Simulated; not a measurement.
Li+, configuration [He].

Calculated with a radial shooting solver on a logarithmic mesh with Libxc functionals: non-relativistic Kohn-Sham, PBE, spin-unpolarised, spherical densities, point nucleus.

Energy parts (hartree):
| part | energy |
|---|---|
| total | -7.25675 |
| kinetic | 7.21521 |
| electron-nucleus | -16.08950 |
| Hartree | 3.27864 |
| exchange-correlation | -1.66111 |

Orbitals (lengths in bohr, moments of r in powers of bohr; r(90%) holds 90 % of the orbital's charge):
orbital,occ.,eigenvalue (hartree),r(90%)
1s,2,-2.22000,1.05

The highest occupied level is 1s at -60.409 eV. For comparison, the ionisation energy in NIST's Atomic Spectra Database is 75.640 eV (theoretical). In exact Kohn-Sham theory the highest level is minus the ionisation energy, but local and semilocal functionals leave it too shallow, through self-interaction and a potential that decays too fast; potentials with the right tail come closer. The density falls to 0.001 e/bohr^3 at r = 1.86 bohr. Virial ratio -V/T = 2.00576.

The calculation behind this took 0.03 s (wall time) on one thread (processor not recorded).
